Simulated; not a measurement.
`CC(=O)[O][Ge]([F])([F])[F]` + H₂ → `[F][GeH]([F])[F]` + `CC(=O)O` at 298.15 K and 1 bar (hydrogenolysis of a Ge–O bond).

Program: an electronic-structure code. Geometries: PBE0-D4/def2-TZVP. ΔE: electronic, gas phase. CCSD(T)/CBS adds triple-zeta CCSD(T) − MP2 to the extrapolated MP2 energy (def2 sets, frozen cores). This one scheme is used for every species. For Ge outer-core shells are correlated without core-valence functions, which leaves a few kJ/mol of doubt a bond. Scalar relativity is left out up to krypton. One conformer a species, not always the lowest. Close contacts that the SMILES don't draw, and that count in the energies: Ge···O 2.15 Å in `CC(=O)[O][Ge]([F])([F])[F]`.

| species | CCSD(T)/CBS energy (Eh) | H − E (kJ/mol) | S (J/(mol·K)) |
| --- | --- | --- | --- |
| `CC(=O)[O][Ge]([F])([F])[F]` | -2603.90387 | 183.7 | 407.0 |
| H₂ | -1.17544 | 35.1 | 130.4 |
| `[F][GeH]([F])[F]` | -2376.20168 | 55.1 | 294.6 |
| `CC(=O)O` | -228.87529 | 177.3 | 287.6 |

H − E and S are ideal-gas, rigid-rotor, harmonic terms from PBE0-D4/def2-TZVP, for one conformer and one mirror image of each species. For small species the MP2-based limit differs from directly extrapolated CCSD(T) by up to some mEh (0.8 for H₂); such offsets cancel only in part. 1 Eh = 2625.50 kJ/mol, R = 8.31446 J/(mol·K).

**Question.** By hand: ΔE, ΔH, ΔS and ΔG.

**Answer.** ΔE = (-2376.20168) + (-228.87529) − (-2603.90387) − (-1.17544) = 0.00234 Eh = 6.1 kJ/mol. Δ(H − E) = 55.1 + 177.3 − 183.7 − 35.1 = 13.6, so ΔH = 19.7 kJ/mol. ΔS = 294.6 + 287.6 − 407.0 − 130.4 = 44.8 J/(mol·K). ΔG = 19.7 − 298.15 × (44.8)/1000 = 6.3 kJ/mol.

**Question.** By hand: the equilibrium constant, and the temperature at which ΔG would vanish if ΔH and ΔS stayed fixed.

**Answer.** log₁₀ K = −ΔG/(RT ln 10) = -1.1. ΔG = 0 at ΔH/ΔS = 440 K.

TΔS isn't small against ΔH here. A doubt of 5 kJ/mol in ΔE shifts log₁₀ K by 0.9 here. Other conformers and mirror images would add mixing entropy, several J/(mol·K) or more a flexible species. These are equilibria of isolated gas molecules and say nothing of rates. Largest T1 diagnostic: 0.015 (customary marks: 0.02 for closed shells, 0.045 for open ones).

Wall times of runs on species here (2 to 11 atoms): PBE0-D4/def2-TZVP relaxation (4 runs), 0.15 to 41 s each on 2 threads, plus one NVIDIA H100 GPU for one of the runs; PBE0-D4/def2-TZVP vibrational analysis (4 runs), 0.15 s to 2.4 min each on 2 threads, plus one NVIDIA H100 GPU for one of the runs. The processor was AMD EPYC 7R13 (where recorded). Some hosts and some GPUs were shared with other jobs. The program was a development build.
